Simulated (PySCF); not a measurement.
One of the candidates below gave these computed data.

All candidates are CH10OSi3.

* NMR, other nuclei: isotropic shieldings of nuclei other than C and H, by class: 321 (1 O), 355 (1 Si), 395 (1 Si), 472 (1 Si) ppm [GIAO PBE0/pcSseg-1]
* Triplet: lowest triplet excitation (Tamm–Dancoff): 5.62 eV [TDA PBE0/def2-SVPD]
* Rotational structure: rotational constants A, B, C: 3.009, 1.376, 1.056 GHz [GFN2-xTB]
* 1H NMR: chemical shifts (computed TMS as zero) by class: 5.72 (1 H), 5.11 (3 H), 3.37 (3 H), 0.46 (3 H) ppm [GIAO PBE0/pcSseg-1]
* 13C NMR: chemical shifts (computed TMS as zero) by class: 3.4 (1 C) ppm [GIAO PBE0/pcSseg-1]
* Dipole: 0.80 D [PBE0/def2-SVPD]
* UV, strongest line: among the 6 lowest singlet transitions: S5 at 7.35 eV (169 nm, f = 0.048) [TDDFT PBE0/def2-SVPD]
* UV, first state: lowest singlet excitation: 6.28 eV (197 nm, f = 0.019) [TDDFT PBE0/def2-SVPD]
* Polarisability: 97.5 au [PBE0/def2-SVPD]

Gas-phase values; electronic properties from PySCF, density fitting. Levels stand in brackets. Geometry: GFN2-xTB, one conformer, isolated molecule. Each NMR value is the plain mean over a class of atoms that symmetry, rotation or inversion makes alike.

**Question.** Which candidate is it?
A. `C[SiH2]O[SiH2][SiH3]`
B. `O[Si@H]([SiH3])C[SiH3]`
C. `C[Si@@H]([SiH3])O[SiH3]`

**Answer.** C. It is `C[Si@@H]([SiH3])O[SiH3]`. Numbering: `[CH3:1][Si@@H:2]([SiH3:3])[O:4][SiH3:5]`. Its formula, CH10OSi3, gives 0 degrees of unsaturation, so no ring and no π bond. The one carbon: Si-methyl carbon [C1] (3.4 ppm). Hydrogen classes from least to most shielded: 1 H on an oxygen-bound silicon, Si2 (5.72 ppm), 3 H on an oxygen-bound silicon, Si5 (5.11 ppm), 3 H on an SiH3 silicon, Si3 (3.37 ppm), 3 H on an Si-methyl carbon, C1 (0.46 ppm, a mean of values up to 0.9 ppm apart in this geometry). The other shieldings belong to: 321 ppm, siloxane oxygen [O4]; 355 ppm, oxygen-bound silicon [Si2]; 395 ppm, oxygen-bound silicon [Si5]; 472 ppm, SiH3 silicon [Si3]. S1 is mainly HOMO→LUMO (weight 0.97); the largest Löwdin shares of the orbital it empties are 0.24 on the SiH3 silicon, 0.22 on the siloxane oxygen, 0.20 on an oxygen-bound silicon and 0.08 on the Si-methyl carbon, of the orbital it fills 0.22 on an oxygen-bound silicon, 0.19 on the SiH3 silicon, 0.15 on an oxygen-bound silicon and 0.08 on the siloxane oxygen. The optimised geometry has point group C1 and is an asymmetric top.

The others, at the same levels:
- `O[Si@H]([SiH3])C[SiH3]` fails: its computed 1H shifts are 5.67 (1 H), 3.86 (3 H), 3.39 (3 H), 0.96 (1 H), 0.33 (1 H), 0.32 (1 H) ppm and smallest rotational constant is 1.004 GHz (against 1.056 GHz).
- `C[SiH2]O[SiH2][SiH3]` fails: its computed 1H shifts are 5.68 (2 H), 5.17 (2 H), 3.44 (3 H), 0.29 (3 H) ppm, strongest line among the 6 lowest singlet transitions is S3 at 6.97 eV (178 nm, f = 0.023) (against S5 at 7.35 eV) and rotational constant A is 5.606 GHz (against 3.009 GHz).

Each candidate is one conformer, not necessarily the lowest. Dipoles, sizes and rotational constants follow the conformer. The torsions of the flexible species, by atom-mapped SMILES:
- `[CH3:1][Si@@H:2]([SiH3:3])[O:4][SiH3:5]`: C1–Si2–O4–Si5 -61°
- `[OH:1][Si@H:2]([SiH3:3])[CH2:4][SiH3:5]`: O1–Si2–C4–Si5 179°, H–O1–Si2–Si3 176°

Timing: 6 timed runs behind this (inputs of 15 atoms) took 14 to 48 s of wall time each (median 25 s), on one thread of various AMD EPYC and Arm Neoverse processors. Among them: TDDFT PBE0/def2-SVPD (2 runs), 19 to 26 s each; PBE0/pcSseg-1 NMR shielding (3 runs), 14 to 45 s each. This isn't a like-for-like benchmark. The hosts were shared with other jobs, which can slow a run.
